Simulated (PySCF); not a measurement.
**A survey of ²⁹Si NMR shifts**

No solvent, one conformer, fast rotation and ring inversion assumed for equivalent nuclei, non-relativistic Hamiltonian. Coordinates at the GFN2-xTB level; shieldings: GIAO PBE0/pcSseg-1; PySCF 2.14.0 with density-fitted response routines.

Shieldings were converted by a linear fit to measured shifts: ²⁹Si (scatter 8.9 ppm rms, 25.8 ppm with the 6 outliers that the fit left out vs TMS, solution or neat liquid). A few per cent of atoms miss by over 2 rms, more outside the fitted compound classes.

**Question.** Give the ²⁹Si shifts of `C#CC[SiH2]/C=C/C`, `C[S@](=O)CS[SiH2][SiH2][SiH3]`, `C#C[C@@H]1C[S@@](=O)[C@@H]1[SiH2]C`, `C=C[C@@H]([SiH2]P)[SiH2]C=O`, `O=C1C=CC[C@@H](S[SiH3])C1`, `C=CS[C@@H]1C[Si@@H]1C(C)=O`, `CCC[C@@]1([SiH3])C[C@H]1CC`.

**Answer.** 
```
                                                   compound                                     environment  δ (ppm)
                                           C#CC[SiH2]/C=C/C                      silicon bonded to 2 C, 2 H    -48.8
  [CH3:1][S@:2](=[O:3])[CH2:4][S:5][SiH2:6][SiH2:7][SiH3:8]               Si6: silicon bonded to S, Si, 2 H    -39.1
  [CH3:1][S@:2](=[O:3])[CH2:4][S:5][SiH2:6][SiH2:7][SiH3:8]                  Si8: silicon bonded to Si, 3 H    -95.9
  [CH3:1][S@:2](=[O:3])[CH2:4][S:5][SiH2:6][SiH2:7][SiH3:8]                Si7: silicon bonded to 2 Si, 2 H   -101.3
                         C#C[C@@H]1C[S@@](=O)[C@@H]1[SiH2]C                      silicon bonded to 2 C, 2 H    -47.7
[CH2:1]=[CH:2][C@@H:3]([SiH2:4][PH2:5])[SiH2:6][CH:7]=[O:8]                Si4: silicon bonded to C, P, 2 H    -39.2
[CH2:1]=[CH:2][C@@H:3]([SiH2:4][PH2:5])[SiH2:6][CH:7]=[O:8]                 Si6: silicon bonded to 2 C, 2 H    -49.5
                                  O=C1C=CC[C@@H](S[SiH3])C1                        silicon bonded to S, 3 H    -53.7
                                 C=CS[C@@H]1C[Si@@H]1C(C)=O  silicon bonded to 3 C, H, in a 3-membered ring   -122.1
                                 CCC[C@@]1([SiH3])C[C@H]1CC                        silicon bonded to C, 3 H    -51.5
```

Timing: 7 timed runs behind this (PBE0/pcSseg-1 NMR shielding; inputs of 17 to 27 atoms) needed 40 s to 2.3 min of wall time each (median 64 s), on one thread of various Arm Neoverse and Intel Xeon processors. The hosts were shared with other jobs.
